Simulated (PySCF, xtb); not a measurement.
Os(Cp)2 (C₁₀H₁₀Os), SMILES [Os+2].c1ccc[cH-]1.c1cc[cH-]c1 (of its parts, which are bonded in the computed structure), neutral, multiplicity 1.

GFN2-xTB run with xtb 6.7.1 at its own geometry gives an orbital gap of 1.67 eV and a dipole moment of 0.00 D.

Coordinates come from a PBE-D3(BJ)/def2-SVP optimisation. The spin state was assumed, not searched. The isomer is the one that the SMILES or the coordinates give; other isomers of the formula were not compared. The def2 effective core potentials stand for the cores of Os; spin–orbit coupling is left out.

**Question.** What does PBE/def2-SVP in PySCF give? (An estimate is asked for; the answer gives what the named calculation found.)

**Answer.** gap 4.50 eV (levels -4.61 and -0.12 eV), dipole 0.00 D.
